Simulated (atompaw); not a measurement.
**Cutoff test, molybdenum (Mo), PAW (atompaw)**

atompaw 4.2.0.5 input, output lines left out:

```
Mo 42
LDA-PW scalarrelativistic loggrid 1500 logderivrange -7 5 301
5 5 4 0 0 0
5 0 0.75
5 1 0
4 2 5
0 0 0
c
c
c
v
v
c
c
v
v
c
v
2
2.65 2.15 1.80 2.65
n
n
y
1.65
n
custom rrkj vanderbiltortho sinc
3 0.5 ultrasoft
1.85
2.65
1.40
2.65
2.65
2.65
```

The pseudo-atom Hamiltonian at the reference potential is diagonalised in spherical Bessel functions j_l(qr) that vanish at 20 bohr, with q² up to the cutoff. All-electron valence levels (Ry): 4s -4.8520, 5s -0.4198, 4p -2.9537, 5p -0.1697, 4d -0.4049.

Question: How do the lowest levels (Ry) of each channel move with the cutoff, and are there ghosts?

Answer:

```json
{"cutoff (Ry)": "8", "s #1": "-4.6327", "s #2": "-0.4197", "p #1": "-0.1697", "p #2": "0.0075", "p #3": "0.0730", "d #1": "-0.2875", "f #1": "0.0698", "f #2": "0.1818", "Σ f·Δε (mRy)": "17729.5"}
{"cutoff (Ry)": "15", "s #1": "-4.8482", "s #2": "-0.4198", "p #1": "-2.6746", "p #2": "-0.1697", "p #3": "0.0075", "d #1": "-0.4045", "f #1": "0.0698", "f #2": "0.1817", "Σ f·Δε (mRy)": "1684.4"}
{"cutoff (Ry)": "25", "s #1": "-4.8516", "s #2": "-0.4199", "p #1": "-2.9272", "p #2": "-0.1697", "p #3": "0.0075", "d #1": "-0.4048", "f #1": "0.0698", "f #2": "0.1817", "Σ f·Δε (mRy)": "159.6"}
{"cutoff (Ry)": "45", "s #1": "-4.8520", "s #2": "-0.4199", "p #1": "-2.9534", "p #2": "-0.1697", "p #3": "0.0075", "d #1": "-0.4049", "f #1": "0.0698", "f #2": "0.1817", "Σ f·Δε (mRy)": "1.9"}
{"cutoff (Ry)": "60", "s #1": "-4.8520", "s #2": "-0.4199", "p #1": "-2.9534", "p #2": "-0.1697", "p #3": "0.0075", "d #1": "-0.4049", "f #1": "0.0698", "f #2": "0.1817", "Σ f·Δε (mRy)": "1.5"}
{"cutoff (Ry)": "90", "s #1": "-4.8520", "s #2": "-0.4199", "p #1": "-2.9536", "p #2": "-0.1697", "p #3": "0.0075", "d #1": "-0.4049", "f #1": "0.0698", "f #2": "0.1817", "Σ f·Δε (mRy)": "0.2"}
{"cutoff (Ry)": "400", "s #1": "-4.8520", "s #2": "-0.4199", "p #1": "-2.9537", "p #2": "-0.1697", "p #3": "0.0075", "d #1": "-0.4049", "f #1": "0.0698", "f #2": "0.1817", "Σ f·Δε (mRy)": "0.0"}
```

Result: no extra level below or beside the all-electron valence levels (s, p, d, f tested); 10 mRy is reached at 40 Ry and 1 mRy at 70 Ry.

Run time: the atompaw run behind this took 11 s on one thread (processor not recorded).
